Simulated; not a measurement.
```yaml
crystal:
  periodic: [false, false, false]
  atoms:
    - {symbol: Mn, position_ang: [0.175183, 0.165376, 0.025793]}
    - {symbol: O, position_ang: [0.038167, -0.112965, 2.248628]}
    - {symbol: C, position_ang: [0.805930, -1.136448, 2.876160]}
    - {symbol: H, position_ang: [-0.900755, -0.222602, 2.458560]}
    - {symbol: H, position_ang: [0.810927, -1.009569, 3.971948]}
    - {symbol: H, position_ang: [1.828670, -1.034650, 2.491659]}
    - {symbol: H, position_ang: [0.433008, -2.142082, 2.617503]}
    - {symbol: O, position_ang: [-0.107599, 0.037367, -2.199714]}
    - {symbol: C, position_ang: [-1.106467, 0.827650, -2.838008]}
    - {symbol: H, position_ang: [-0.216815, -0.894868, -2.436379]}
    - {symbol: H, position_ang: [-0.939030, 0.869833, -3.927587]}
    - {symbol: H, position_ang: [-1.018118, 1.836657, -2.415249]}
    - {symbol: H, position_ang: [-2.120941, 0.446733, -2.631902]}
    - {symbol: O, position_ang: [2.253305, 0.206560, 0.322414]}
    - {symbol: C, position_ang: [2.999219, 1.223734, 0.272003]}
    - {symbol: C, position_ang: [2.619349, 2.551981, 0.006575]}
    - {symbol: C, position_ang: [1.298070, 2.962140, -0.248427]}
    - {symbol: O, position_ang: [0.262305, 2.241290, -0.279822]}
    - {symbol: H, position_ang: [4.084560, 1.052933, 0.457118]}
    - {symbol: H, position_ang: [3.401759, 3.315222, -0.001657]}
    - {symbol: H, position_ang: [1.152389, 4.049573, -0.443030]}
    - {symbol: O, position_ang: [-1.960302, 0.089658, 0.298859]}
    - {symbol: C, position_ang: [-2.712246, -0.916207, 0.185328]}
    - {symbol: C, position_ang: [-2.331150, -2.248036, -0.071624]}
    - {symbol: C, position_ang: [-1.001132, -2.677160, -0.252621]}
    - {symbol: O, position_ang: [0.042549, -1.969884, -0.241556]}
    - {symbol: H, position_ang: [-3.806419, -0.739859, 0.309546]}
    - {symbol: H, position_ang: [-3.120633, -3.002652, -0.124588]}
    - {symbol: H, position_ang: [-0.863773, -3.769704, -0.429942]}
basis:
  gaussian: {orbitals: def2-TZVP, fitting: {mean_field: def2-universal-jkfit}, final_grid: {core_spheres: 5, valence_spheres: 4, degree: 11}}
total_charge: 1
hamiltonian: {xc: {name: B97M-V}}
output: {forces: true}
```

```sh
$ dft run in.yaml --threads 2 --pin off --events-out ev --progress --plain --max-ram 31744MiB --backend cuda --devices 0, --max-vram 18GiB
```

Output, abridged:

```
Functional definition: B97M-V
  name "B97M-V"
  cite "Mardirossian & Head-Gordon, J. Chem. Phys. 142, 074111 (2015) doi:10.1063/1.4907719"
  cite "Becke, J. Chem. Phys. 107, 8554 (1997) doi:10.1063/1.475007"
  cite "Vydrov & Van Voorhis, J. Chem. Phys. 133, 244103 (2010) doi:10.1063/1.3521275"
  # Of w^i u^j: cxij and so on, Table III.
  parameter cx00 = 1.000
  parameter cx01 = 1.308
  parameter cx02 = 1.901
  parameter cx10 = 0.416
  parameter cx11 = 3.070
  parameter css00 = 1.000
  parameter css02 = -1.855
  parameter css10 = -5.668
  parameter css32 = -20.497
  parameter css42 = -20.364
  parameter cos00 = 1.000
  parameter cos01 = 1.573
  parameter cos03 = -6.298
  parameter cos10 = 2.535
  parameter cos32 = -6.427
  parameter b = 6.0
  parameter c = 0.01
  gx(w, u) = cx00 + cx01*u + cx02*u^2 + (cx10 + cx11*u)*w
  gss(w, u) = css00 + css02*u^2 + css10*w + (css32*w^3 + css42*w^4)*u^2
  gos(w, u) = cos00 + cos01*u + cos03*u^3 + cos10*w + cos32*w^3*u^2
  exchange = spin_sum(e_x_unif_s*gx(b97_w, b97_u_x))
  correlation = spin_sum(e_c_pw_mod_same_spin*gss(b97_w, b97_u_same))
      + integral(e_c_pw_mod_opposite_spin*gos(b97_w_opposite, b97_u_opposite)) + vv10(b, c)
1578 factors; integrals over basis functions are off by at most 8.7e-1 eV
mean field evaluation 1: about -52086.2366 eV, gradient 1.3e2 eV
mean field evaluation 2: about -51826.4256 eV, gradient 4.1e2 eV
mean field evaluation 4: about -51837.4529 eV, gradient 4.0e2 eV
mean field evaluation 8: about -52118.2742 eV, gradient 4.3e0 eV
mean field evaluation 16: about -52116.7542 eV, gradient 1.6e1 eV
mean field evaluation 32: about -52113.2072 eV, gradient 2.1e1 eV
mean field -52118.32125488 eV, -1915.3129790499 hartree, gradient 4.2e-5 eV, S^2 0.000000; 7 other end points of the search recorded, 0 dependent functions left out
the calculation of the forces begins
reference -52118.32130499 eV, -1915.3129808915 hartree; 67, 67 occupied and 496, 496 virtual orbitals, 1578 factors
Total energy: -52118.32130499 eV, -1915.3129808915 hartree
Atom 0 at     0.175183     0.165376     0.025793 Å, force    -0.495038    -0.274735    -0.081485 eV/Å
Atom 1 at     0.038167    -0.112965     2.248628 Å, force    -0.226719     0.308533    -1.419838 eV/Å
Atom 2 at     0.805930    -1.136448     2.876160 Å, force     0.842654    -0.788192     0.346851 eV/Å
Atom 3 at    -0.900755    -0.222602     2.458560 Å, force     0.301610     0.135110    -0.040106 eV/Å
Atom 4 at     0.810927    -1.009569     3.971948 Å, force    -0.389987     0.117354    -0.604069 eV/Å
Atom 5 at     1.828670    -1.034650     2.491659 Å, force    -0.462762    -0.200496     0.252045 eV/Å
Atom 6 at     0.433008    -2.142082     2.617503 Å, force     0.198632     0.499669     0.090768 eV/Å
Atom 7 at    -0.107599     0.037367    -2.199714 Å, force     0.301781    -0.261060     1.429717 eV/Å
Atom 8 at    -1.106467     0.827650    -2.838008 Å, force    -0.803352     0.914707    -0.263075 eV/Å
Atom 9 at    -0.216815    -0.894868    -2.436379 Å, force     0.117916     0.283744     0.057187 eV/Å
Atom 10 at    -0.939030     0.869833    -3.927587 Å, force     0.047810    -0.400180     0.587945 eV/Å
Atom 11 at    -1.018118     1.836657    -2.415249 Å, force    -0.122224    -0.450586    -0.302636 eV/Å
Atom 12 at    -2.120941     0.446733    -2.631902 Å, force     0.504814     0.132091    -0.082755 eV/Å
Atom 13 at     2.253305     0.206560     0.322414 Å, force    -1.474683    -0.062459    -0.395681 eV/Å
Atom 14 at     2.999219     1.223734     0.272003 Å, force    -0.172712     0.462963    -0.277191 eV/Å
Atom 15 at     2.619349     2.551981     0.006575 Å, force     0.169706     0.130294     0.021781 eV/Å
Atom 16 at     1.298070     2.962140    -0.248427 Å, force     0.425688    -0.079345     0.256749 eV/Å
Atom 17 at     0.262305     2.241290    -0.279822 Å, force    -0.011813    -1.566306     0.349147 eV/Å
Atom 18 at     4.084560     1.052933     0.457118 Å, force    -0.654092     0.011271     0.085620 eV/Å
Atom 19 at     3.401759     3.315222    -0.001657 Å, force    -0.397904    -0.386532    -0.011862 eV/Å
Atom 20 at     1.152389     4.049573    -0.443030 Å, force     0.029101    -0.625412    -0.002931 eV/Å
Atom 21 at    -1.960302     0.089658     0.298859 Å, force     1.289508     0.224039    -0.361837 eV/Å
Atom 22 at    -2.712246    -0.916207     0.185328 Å, force    -0.443969    -0.530686    -0.136973 eV/Å
Atom 23 at    -2.331150    -2.248036    -0.071624 Å, force     0.338378     0.277820     0.026999 eV/Å
Atom 24 at    -1.001132    -2.677160    -0.252621 Å, force    -0.544846    -0.379897     0.111431 eV/Å
Atom 25 at     0.042549    -1.969884    -0.241556 Å, force     0.327962     1.229912     0.314045 eV/Å
Atom 26 at    -3.806419    -0.739859     0.309546 Å, force     0.855274     0.018357     0.006949 eV/Å
Atom 27 at    -3.120633    -3.002652    -0.124588 Å, force     0.407606     0.399420     0.030320 eV/Å
Atom 28 at    -0.863773    -3.769704    -0.429942 Å, force     0.041662     0.860601     0.012889 eV/Å
Dipole moment:    -0.137173    -0.128931    -0.031941 e Å
```

Run time 16 s (2 threads of AMD EPYC 7R13 on a shared host and a share (18 GiB) of an NVIDIA H100 80GB HBM3).

This restricted singlet of an open-shell metal wasn't tested against broken symmetry or higher spin.

The dipole of an ion depends on the origin.
